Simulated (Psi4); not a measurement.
The Psi4 input:
```
memory 2 GB

molecule mol {
1 2
C    -0.073882    1.119810    0.010353
S    -0.041344   -0.650098   -0.006703
H     1.309198   -0.804870    0.002888
H    -1.108580    1.459369    0.005168
H     0.444890    1.505535    0.894568
H     0.459297    1.522683   -0.857495
}

set {
  basis 6-31g*
  reference uhf
}

energy('ccsd(t)')
print_variables()
```

Predict the nuclear repulsion energy from CCSD(T)/6-31G* run with Psi4.

57.1107 Eh

What coupled-cluster correlation energy (without the perturbative part) does CCSD(T)/6-31G* give?

-0.2807 Eh

Estimate the number of basis functions that CCSD(T)/6-31G* returns for this input.

42

What is the computed total energy (CCSD(T)/6-31G*)?

-437.6793 Eh

These values belong to the state on which the SCF converged, which isn't shown to be the lowest.
